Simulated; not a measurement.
Q: Spin polarisation of the 5d2 shell in Ce+. Start: [Xe] 4f(up 0.5, down 0.5) 5d(up 1, down 1); electrons of 5d are moved from spin down to spin up, other shells keep equal spins. All-electron calculation, non-relativistic Kohn-Sham, TPSS, spin-polarised, spherical densities, point nucleus; meta-GGA in the generalised Kohn-Sham scheme. Program: a radial shooting solver on a logarithmic mesh with Libxc functionals. Estimate the energy gained and the exchange splitting at a moment of 2 Bohr magnetons.

A: At moment 2 the spin-polarisation energy is -0.553 eV and the 5d exchange splitting 1.123 eV, that is 0.562 eV per Bohr magneton; E = -I m^2/4 would give I = 0.553 eV.

Of two timed runs behind this, the shorter took 0.19 s of wall time and the longer 0.2 s, on one thread (processor not recorded).
